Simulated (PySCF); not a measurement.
Input of a response calculation (the driver script's job line, then coordinates in Å):

```
{"job": {"kind": "uv", "xc": "CAM-B3LYP", "basis": "def2-SVPD", "nstates": 8, "ntriplets": 3}, "charge": 0, "multiplicity": 1}
F      1.432182    -1.182495     1.481851
Si     1.944687    -0.514595     0.104093
C      0.410358     0.113708    -0.796127
C     -0.314581     1.267801    -0.062139
C     -1.367027     0.505497     0.762023
Ge    -1.194641    -1.043763    -0.467736
H      2.830311     0.556738     0.542414
H      2.600394    -1.607733    -0.600127
H      0.652300     0.363299    -1.829197
H      0.341628     1.895350     0.544285
H     -0.809204     1.913360    -0.790304
H     -2.311415     1.032292     0.879667
H     -0.984879     0.260299     1.751339
H     -1.042969    -2.448962     0.067353
H     -2.191557    -1.102806    -1.609306
```

The program printed, after the SCF cycles:

```
converged SCF energy = -2585.6287616656

Static polarisability (au): isotropic 88.182, principal 75.633 89.574 99.340

Singlet excitations
state   eV       nm        f      main configurations
  1   6.8527    180.9   0.12388   H->L 0.72, H-1->L 0.18
  2   6.9922    177.3   0.03353   H-1->L 0.63, H->L 0.20
  3   7.1678    173.0   0.01515   H->L+1 0.79
  4   7.5490    164.2   0.01490   H->L+2 0.34, H-2->L 0.30, H-1->L+1 0.13
  5   7.6484    162.1   0.04003   H-2->L 0.49, H->L+2 0.22
  6   7.6749    161.5   0.06475   H-1->L+1 0.47, H->L+3 0.25
  7   7.7626    159.7   0.05949   H->L+3 0.37, H->L+2 0.17, H-1->L+1 0.09
  8   7.9510    155.9   0.02410   H-2->L+1 0.43, H-1->L+2 0.11

Triplet excitations (Tamm-Dancoff, eV): 6.0607 6.4879 6.8020
```

Method: TDDFT CAM-B3LYP/def2-SVPD, vertical, gas phase, core orbitals frozen in the response (PySCF). Isolated species at its GFN2-xTB geometry (one conformer only). Relativistic effects, spin–orbit coupling among them, are left out although an element past zinc is present.

**Question.** How many basis functions and electrons does this run hold?

**Answer.** 217 basis functions for 82 electrons in 41 doubly occupied orbitals.

**Question.** How much of the mean polarisability do the listed states account for?

**Answer.** The sum over states Σ f/ΔE² (ΔE in hartree) gives 5.21 au, 6% of the total; the rest comes from higher roots of the same response equations.

**Question.** Give the mean polarisability in Å³.

**Answer.** 88.18 au × 0.148185 = 13.07 Å³.

**Question.** Give the energy of state 6 in hartree, cm⁻¹ and kJ/mol.

**Answer.** 0.28205 hartree, 61902 cm⁻¹, 740.5 kJ/mol.

**Question.** What share of the summed oscillator strength falls to the strongest level in this window?

**Answer.** State 1 at 181 nm: 0.1239 of 0.3758, or 33%.

**Question.** Which species is it?

**Answer.** `F[SiH2][C@@H]1C[CH2][GeH2]1` (C3H9FGeSi), point group C1.

H and L stand for HOMO and LUMO.

Shape of the structure used: `[F:1][SiH2:2][C@@H:3]1[CH2:4][CH2:5][GeH2:6]1`: F1–Si2–C3–C4 66°.

Run time: the TDDFT CAM-B3LYP/def2-SVPD run behind this (15 atoms in its input) needed 71 s on one thread of Intel Xeon at 2.7 GHz, with a peak memory of 1 GiB. The host was shared, so the time is rough.
